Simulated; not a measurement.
Results of a calculation; reference values are marked as such.
Species: Cl+. Configuration: [Ne] 3s2 3p4. Level of theory: Dirac Kohn-Sham, BP86, spin-unpolarised, spherical densities, finite nucleus; open shells fill j = l - 1/2 first; Fermi nuclear charge, rms radius 3.3654 fm (a radial shooting solver on a logarithmic mesh with Libxc functionals).

Spin-orbit splittings of the eigenvalues, e(l+1/2) - e(l-1/2), with zeta = 2 splitting/(2l+1) and mean radii in bohr:

shell  occ.  splitting (eV)  zeta (eV)  <r> j=l-1/2  <r> j=l+1/2
2p        6           1.700      1.133       0.4051       0.4074
3p        4          0.1432    0.09550        1.699        1.707

Timing: the run behind this took 0.07 s of wall time on one thread (processor not recorded).
